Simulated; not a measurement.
PBE against PBE0 for F2H2O2Si (SMILES O[Si](O)(F)F), multiplicity 1. Each level is taken at its own relaxed geometries (where no basis is named, def2-TZVP; correlated levels with the program's default frozen cores; DFT functionals carry a dispersion term only where D3 is named).

The structure compared is the lowest at PBE0 among those that both levels reach and that pass the checks made (modes over 15 cm⁻¹, clear bonding, no singlet with degenerate open orbitals and, where defined, T1 under 0.022 for singlets or 0.03 for open shells and <S²> within 0.1 of the pure value). Its geometry at PBE0:

```xyz
7

O     -0.8709     1.0453    -0.4758
Si    -0.2121    -0.3371     0.0407
O      1.3661    -0.2606     0.3802
F     -0.5049    -1.3838    -1.0992
F     -0.8949    -0.8387     1.3685
H     -0.8613     1.8063     0.1057
H      1.9780    -0.0314    -0.3200
```
Charge 0, spin multiplicity 1.

```json
[
 {"quantity": "mean F–Si bond (Å)", "PBE": "1.594", "PBE0": "1.575", "MP2": "1.578", "PBE − PBE0": "+0.019"},
 {"quantity": "mean O–H bond (Å)", "PBE": "0.969", "PBE0": "0.958", "MP2": "0.962", "PBE − PBE0": "+0.011"},
 {"quantity": "mean O–Si bond (Å)", "PBE": "1.635", "PBE0": "1.616", "MP2": "1.622", "PBE − PBE0": "+0.018"},
 {"quantity": "highest mode (cm⁻¹)", "PBE": "3778", "PBE0": "3939", "MP2": "3898", "PBE − PBE0": "-160"},
 {"quantity": "harmonic zero-point energy (kcal/mol)", "PBE": "21.21", "PBE0": "22.02", "MP2": "21.97", "PBE − PBE0": "-0.82"}
]
```

The ab initio and DFT runs are restricted. MP2 started from a stationary point reached with PBE/def2-TZVP. Only some starts were tried; other isomers or loose complexes may lie lower. Modes are matched by rank, not by symmetry. 

PBE0 is itself an approximate functional, so these are differences between two approximations. Differences are taken before rounding.
Bonds are judged by distance (1.2 times the sum of covalent radii, 1.32 for bridging hydrogen, 1.5 where pieces are held stiffly; atoms across a flat four-ring of two O, N, S or halogen bridges, and doubly bridged s-block atoms, are not joined).
